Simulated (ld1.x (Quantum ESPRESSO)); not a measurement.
## Pseudopotential generation for boron: RRKJ, LDA (PZ), scalar-relativistic.

```
Element                 : boron (B)
Generator               : ld1.x (Quantum ESPRESSO) 7.5
Type                    : norm-conserving RRKJ (Kleinman–Bylander form)
Functional              : LDA (PZ)
Relativity              : scalar-relativistic
Frozen core             : none
Valence charge          : 5
Reference configuration : 1s2 2s1 2p0 (charge +2)
Partial waves           : 1s (bound): rc 0.30 bohr; 2p (bound, empty): rc 2.20 bohr; 3d channel at -0.2 Ry: rc 1.70 bohr
Local potential         : the d channel
Core correction         : none
```

Occupied shells without a wave of their own: 2s. They enter only through the test configuration that unscreens the potential.

All-electron outer shells of the reference configuration (LDA (PZ), scalar-relativistic, ld1.x):

```csv
shell,level (eV),outermost node (bohr),outermost maximum (bohr)
1s,-209.12,–,0.21
2s,-31.34,0.46,1.37
2p,-25.52,–,1.26
```

Calculated quality:

```json
{
  "Largest excitation error": "-2127 meV (all-electron minus pseudo) for 1s1 2s2 2p1, out of 7 test configurations"
}
```

A Bessel basis up to 400 Ry misses an occupied level by 0.25 Ry, so cutoffs and ghosts were not judged. The potential misses its own reference levels by up to 0.7 eV.

Generation and tests took about 2.6 s on one core of a shared server CPU.
